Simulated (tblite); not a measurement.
Species: C₄H₈O₃Si.
Cartesian coordinates in Å at the GFN2-xTB level; atoms count from 1:
```
atom  x, y, z in Å
C1     3.0896    0.6153    0.3281
C2     1.8792    0.1284   -0.3985
O3     1.8763   -0.3319   -1.5126
C4     0.5705    0.2603    0.4111
O5     0.5596    0.7182    1.5221
C6    -0.6420   -0.2394   -0.3387
O7    -1.7945   -0.1093    0.4109
Si8   -3.3245   -0.5000    0.0347
H9     3.1962    0.0568    1.2564
H10    2.9436    1.6590    0.6003
H11    3.9793    0.5030   -0.2847
H12   -0.7072    0.3247   -1.2803
H13   -0.4556   -1.2878   -0.6133
H14   -3.7694    0.2352   -1.1538
H15   -3.4349   -1.9326   -0.2587
H16   -3.9738   -0.0910    1.2657
```

Computed with GFN2-xTB (tblite): harmonic, unscaled wavenumbers at the GFN2-xTB geometry, gas phase. Against measured fundamentals such values can be off by several per cent, at times by over 20. Modes of hydrogen on silicon can be 10 to 20 % off. One conformer, not necessarily the lowest. The optimisation stopped once no atom felt more than 0.01 eV/Å.

Lowest wavenumbers of the output (negative numbers stand for imaginary wavenumbers):
```
mode    cm-1
  1     -35.0
  2      20.8
  3      58.8
  4      74.3
  5      88.4
  6     163.6
  7     218.1
  8     241.8
  9     320.8
 10     331.2
 11     520.4
 12     570.9
 13     571.4
 14     603.9
 15     627.9
```

Task: Is this structure a minimum?

Result: Not by this Hessian. 1 mode is imaginary beyond 20i (35i cm⁻¹), so at this level the point lies at or near a first-order saddle. The curvature is small, so loose convergence or finite differences may be the whole cause.

Task: Which atoms move in the imaginary mode?

Result: 35i: O5 (ketone oxygen) 25 %, C1 (methyl carbon next to a carbonyl) 23 %, O3 (ketone oxygen) 14 %, H10 (methyl hydrogen) 13 %. These are shares of the mass-weighted motion.

Task: What is the remedy?

Result: Step along that mode in both directions, optimise again with tighter thresholds and repeat the frequencies. The zero-point energy of this point (68.7 kcal/mol) counts the 41 real modes alone, and thermal corrections from it aren't those of a minimum.

Time and hardware: the GFN2-xTB harmonic vibrations run behind this (16 atoms in its input) needed 0.86 s on one thread of Arm Neoverse N1, with a peak memory of 0.18 GiB. The host was shared with other jobs, which can slow a run.
